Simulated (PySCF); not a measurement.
Isomers of C7H15N, one GFN2-xTB conformer each. Single-point energies are computed at PBE0/pcSseg-1 (PySCF, gas phase, no added dispersion term), electronic only.

Task: Rank them by PBE0/pcSseg-1 energy, lowest first (kJ/mol).
A. `[CH3:1][CH2:2][C@@H:3]1[CH2:4][CH2:5][CH2:6][NH:7][CH2:8]1` with C1–C2–C3–C4 -166°, C2–C3–C4–C5 -71°, C3–C4–C5–C6 -54°, C4–C5–C6–N7 55°, C5–C6–N7–C8 -56°
B. `[CH2:1]=[CH:2][CH2:3][C@H:4]([CH3:5])[NH:6][CH2:7][CH3:8]` with C1–C2–C3–C4 102°, C2–C3–C4–C5 63°, C3–C4–N6–C7 -71°, C4–N6–C7–C8 -178°
C. `[CH3:1][CH2:2][CH2:3][N:4]1[CH2:5][CH2:6][CH2:7][CH2:8]1` with C1–C2–C3–N4 173°, C2–C3–N4–C5 68°, C3–N4–C5–C6 148°, N4–C5–C6–C7 6°, C5–C6–C7–C8 -29°, C6–C7–C8–N4 42°
D. `[CH3:1][C:2]([CH3:3])=[CH:4][C@@H:5]([CH3:6])[CH2:7][NH2:8]` with C2–C4–C5–C6 130°, C4–C5–C7–N8 177°, C5–C7–N8–H 64° and -56°

Result: A (0.0), C (26.4), D (58.2), B (88.2).

As drawn, the highest has a C=C bond outside aromatic rings, which the lowest lacks. GFN2-xTB itself gives, in the same order: 0.0, 5.2, 113.8, 128.0. Both levels put the same isomer lowest; measured from each level's own lowest isomer, the values differ by up to 55.6 kJ/mol (CC(C)=C[C@@H](C)CN: 113.8 against 58.2).

Task: Which frontier levels, dipoles and rotational constants go with these structures?

Result: 
```tsv
SMILES	HOMO (eV, PBE0/pcSseg-1)	LUMO (eV)	dipole (D)	A, B, C (MHz)
CC[C@@H]1CCCNC1	-6.11	1.27	1.21	3327, 1519, 1284
CCCN1CCCC1	-5.91	1.42	0.58	5537, 1013, 910.1
CC(C)=C[C@@H](C)CN	-6.33	0.72	1.53	3487, 981.9, 917.4
C=CC[C@H](C)NCC	-6.20	0.23	0.67	2370, 1403, 1031
```

Run times: 4 timed runs behind this (PBE0/pcSseg-1 NMR shielding; inputs of 23 atoms) took 31 to 79 s of wall time each, on one thread of AMD EPYC 7R13 or Arm Neoverse V1 (where recorded). Some hosts were shared with other jobs, which can slow a run.
